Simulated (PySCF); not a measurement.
Geometry:
```
atom   x (Å)   y (Å)   z (Å)
  B1   1.223   2.032  -0.020
 Cl2   2.040   2.628   1.418
 Cl3   1.357   3.005  -1.478
  C4   0.425   0.707  -0.005
  C5   0.354  -0.082   1.159
  C6  -0.361  -1.275   1.174
  C7  -1.024  -1.702   0.023
  C8  -0.969  -0.935  -1.142
  C9  -0.250   0.255  -1.154
 H10   0.873   0.253   2.061
 H11  -0.403  -1.876   2.085
 H12  -1.587  -2.638   0.033
 H13  -1.489  -1.270  -2.043
 H14  -0.207   0.855  -2.067
```

One computed conformer, non-relativistic, isolated molecule, equivalent nuclei averaged. σ from GIAO-B3LYP/pcSseg-1; PBE0-D3(BJ)/def2-SVP geometry; PySCF.

References, each an isolated molecule treated in the same way: 13C (179.24 ppm) and 1H (31.38 ppm) against TMS; BF3·OEt2 for 11B (97.83 ppm); HCl for 35Cl (930.46 ppm).

```
  atoms  nucleus  count  δ (ppm)
H10/H14       1H      2     8.27
H11/H13       1H      2     7.46
     C7      13C      1        ?
Cl2/Cl3     35Cl      2      219
    H12       1H      1     7.58
  C6/C8      13C      2    133.8
     B1      11B      1        ?
     C4      13C      1        ?
  C5/C9      13C      2    144.3
```

Q: Fill in the missing shifts.

A: 
- C7: 141.9 ppm, carbon bonded to 2 C, H
- C4: 138.3 ppm, carbon bonded to 2 C, B
- B1: 58.8 ppm, boron bonded to C, 2 Cl

A carbon bonded to boron is broadened by the quadrupolar boron nucleus and is often missing from a measured spectrum. Shifts are as computed. Against solution values, carbons near 30 ppm lie about +2 ppm off and those near 130 ppm about +6 ppm. Of 1211 compounds with measured shifts, 218 miss one by over three times the rms of a fit or turn the order of signals round; such compounds aren't used in these exercises.

The B3LYP/pcSseg-1 NMR shielding run behind this (14 atoms in its input) took 65 s of wall time on one thread of Intel Xeon at 2.5 GHz, with a peak memory of 1.1 GiB. The host was shared with other jobs.
